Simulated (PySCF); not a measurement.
Isomers of C5H14Si, mass 102.086 u with the commonest isotopes. Level of theory: PBE0-D3(BJ)/def2-SVP geometry optimisation, gas phase (PySCF). One conformer each, none proved a minimum here; rigid rotors.

Question: Order these by rotational constant A, smallest first.
A. SiEtMe3, `CC[Si](C)(C)C`
B. SiH2Me(nBu) (`[H][Si]([H])(C)CCCC`)
C. `[CH3:1][CH2:2][CH2:3][CH2:4][CH2:5][SiH3:6]` with C1–C2–C3–C4 180°, C2–C3–C4–C5 180°, C3–C4–C5–Si6 180°

Answer: A (3016 MHz), B (7027 MHz), C (12892 MHz).

Question: Order these by rotational constant C, smallest first.
A. SiEtMe3, `CC[Si](C)(C)C`
B. `CCCC[SiH2]C` (SiH2Me(nBu))
C. `[CH3:1][CH2:2][CH2:3][CH2:4][CH2:5][SiH3:6]` with C1–C2–C3–C4 180°, C2–C3–C4–C5 180°, C3–C4–C5–Si6 180°

Answer: C (761.7 MHz), B (937.6 MHz), A (1842 MHz).

Question: Order these by out-of-plane moment Σ m c² = (Ia + Ib − Ic)/2, largest first.
A. `[CH3:1][CH2:2][CH2:3][CH2:4][CH2:5][SiH3:6]` with C1–C2–C3–C4 180°, C2–C3–C4–C5 180°, C3–C4–C5–Si6 180°
B. `CC[Si](C)(C)C` (SiEtMe3)
C. `[H][Si]([H])(C)CCCC` (SiH2Me(nBu))

Answer: B (83.52 u·Å²), C (18.37 u·Å²), A (10.79 u·Å²).

| SMILES | point group | Ia (u·Å²) | Ib (u·Å²) | Ic (u·Å²) | κ | μa (D) | μb (D) | μc (D) |
| --- | --- | --- | --- | --- | --- | --- | --- | --- |
| [H][Si]([H])(C)CCCC | C1 | 71.92 | 503.81 | 538.99 | -0.98 | 0.22 | 0.69 | 0.36 |
| CCCCC[SiH3] | Cs | 39.20 | 645.89 | 663.52 | -1.00 | 0.86 | 0.34 | 0.00 |
| CC[Si](C)(C)C | – | 167.58 | 273.85 | 274.38 | -0.99 | 0.04 | 0.04 | 0.00 |

Time and hardware: 3 timed runs behind this (PBE0-D3(BJ)/def2-SVP geometry optimisation; inputs of 20 atoms) needed 53 s to 3.3 min of wall time each, on one thread of various AMD EPYC, Arm Neoverse and Intel Xeon processors. The hosts were shared with other jobs, which can slow a run.
